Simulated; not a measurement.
Gas-phase electronic energies from the program, PBE0-D4/def2-TZVP geometries. CBS: MP2 limit from def2 TZ/QZ plus the TZ coupled-cluster correction, frozen cores. This one scheme is used for every species. Functionals use def2-TZVPP. def2 core potentials past Kr. For In outer-core shells are correlated without core-valence functions, which leaves a few kJ/mol of doubt a bond. One conformer a species, not always the lowest. Close contacts that the SMILES don't draw, and that count in the energies: In···O 2.48 Å in `OC[CH2][InH2]`.

Consider the hydrogenolysis of a C–O bond: `OC[CH2][InH2]` + H₂ → `C[CH2][InH2]` + H₂O.

Q: Is it downhill or uphill in electronic energy at CCSD(T)/CBS, and by how much? (Best estimate.)

A: Computed: Downhill: ΔE = -72.2 kJ/mol.

Q: What do these levels give: PBE-D4, PBE0-D4, ωB97X-V, ωB97M-V, PBE-QIDH, r2SCAN, PBE0, SCS-MP2/def2-TZVPP, CCSD(T)/def2-TZVPP, MP2/def2-QZVPP, HF/CBS(def2), MP2/CBS(def2)? (Estimate.)

A: the program gave: PBE-D4 -70.3, PBE0-D4 -75.8, ωB97X-V -68.3, ωB97M-V -69.2, PBE-QIDH -76.9, r2SCAN -67.9, PBE0 -79.4, SCS-MP2/def2-TZVPP -74.1, CCSD(T)/def2-TZVPP -72.4, MP2/def2-QZVPP -73.7, HF/CBS(def2) -91.2, MP2/CBS(def2) -73.2 kJ/mol.

Largest T1 diagnostic among the species: 0.013.

From BLYP to BHLYP (50 % exact exchange), in def2-TZVPP and without D4, ΔE moves by −3.8 kJ/mol. In def2-TZVPP, CCSD(T) changes the Hartree–Fock value by +17.5 kJ/mol (the triples alone add +5.2 kJ/mol) and MP2 changes it by +16.5 kJ/mol.

Wall times of runs on species here (2 to 11 atoms): CCSD(T)/def2-QZVPP single point (2 runs), 0.15 to 1.4 s each on 2 threads; wB97X-V/def2-TZVPP single point (4 runs), 0.15 to 7.5 s each on 2 to 4 threads; MP2/def2-QZVPP single point (2 runs), 14 to 20 s each on 4 threads; PBE0-D4/def2-TZVP vibrational analysis (4 runs), 0.15 s to 2.3 min each on 2 to 4 threads. The processor was Arm Neoverse V2 (where recorded). Some hosts were shared with other jobs. The program was a development build.
